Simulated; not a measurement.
Values are calculated unless marked as measured or tabulated.
Ra II, 87 electrons, occupied as [Rn] 5f0.5 7s0.5 (fractional occupations, a model configuration).

Level of theory: scalar-relativistic Kohn-Sham, r2SCAN, spin-polarised, spherical densities, finite nucleus; open shells are filled with parallel spins first (spin-orbit coupling, left out, can overturn this in heavy ions); meta-GGA in the generalised Kohn-Sham scheme; Fermi nuclear charge, rms radius 5.7211 fm (a radial shooting solver on a logarithmic mesh with Libxc functionals).

Energy parts (eV):
| part | energy |
|---|---|
| total | -679349.73 |
| kinetic | 784600.30 |
| electron-nucleus | -1707406.32 |
| Hartree | 255336.84 |
| exchange-correlation | -11880.55 |

Orbitals (lengths in bohr, moments of r in powers of bohr; <r^-3> diverges for s and p1/2; r(max) is where P^2 peaks):
| orbital | occ. | eigenvalue (eV) | <r^-3> | r(max) |
|---|---|---|---|---|
| 1s up | 1 | -104247.4 | - | 0.008783 |
| 1s down | 1 | -104247.4 | - | 0.008783 |
| 2s up | 1 | -19197.85 | - | 0.05164 |
| 2s down | 1 | -19197.85 | - | 0.05164 |
| 2p up | 3 | -16181.03 | 39430 | 0.04363 |
| 2p down | 3 | -16181.03 | 39430 | 0.04363 |
| 3s up | 1 | -4780.092 | - | 0.1458 |
| 3s down | 1 | -4780.081 | - | 0.1458 |
| 3p up | 3 | -3929.243 | 9420 | 0.1475 |
| 3p down | 3 | -3929.231 | 9420 | 0.1475 |
| 3d up | 5 | -3136.745 | 1084 | 0.1205 |
| 3d down | 5 | -3136.736 | 1084 | 0.1205 |
| 4s up | 1 | -1185.055 | - | 0.3259 |
| 4s down | 1 | -1185.046 | - | 0.3259 |
| 4p up | 3 | -905.5678 | 2411 | 0.3460 |
| 4p down | 3 | -905.5595 | 2411 | 0.3460 |
| 4d up | 5 | -605.0106 | 250.5 | 0.3501 |
| 4d down | 5 | -605.0014 | 250.5 | 0.3501 |
| 4f up | 7 | -280.7354 | 54.23 | 0.3088 |
| 4f down | 7 | -280.7225 | 54.23 | 0.3088 |
| 5s up | 1 | -251.7454 | - | 0.6898 |
| 5s down | 1 | -251.7117 | - | 0.6898 |
| 5p up | 3 | -168.4409 | 521.8 | 0.7652 |
| 5p down | 3 | -168.3875 | 522.1 | 0.7651 |
| 5d up | 5 | -76.1294 | 42.21 | 0.8802 |
| 5d down | 5 | -76.0364 | 42.25 | 0.8800 |
| 5f up | 0.5 | -2.1487 | 0.7976 | 1.522 |
| 6s up | 1 | -41.4462 | - | 1.526 |
| 6s down | 1 | -41.3172 | - | 1.527 |
| 6p up | 3 | -22.7719 | 74.48 | 1.837 |
| 6p down | 3 | -22.6006 | 75.11 | 1.835 |
| 7s up | 0.5 | -7.7386 | - | 3.927 |

The highest occupied level is 5f up at -2.149 eV. The spin density at the nucleus is 52.58 e/bohr^3 (1s 0.27, 2s 0.08, 3s -0.16, 4s 0.21, 5s -0.92, 6s 1.55, 7s 51.55). Spin moment in Bohr magnetons: 1. Summed over all electrons, <r^2> = 88.06 bohr^2, which gives a Langevin (diamagnetic) susceptibility term of -69.7 x 10^-6 cm^3/mol. The density falls to 0.001 e/bohr^3 at r = 4.51 bohr. The electron density at the nucleus is 4.846e+06 e/bohr^3 (large components only).

Timing: the calculation behind this took 0.35 s of wall time on one thread (processor not recorded).
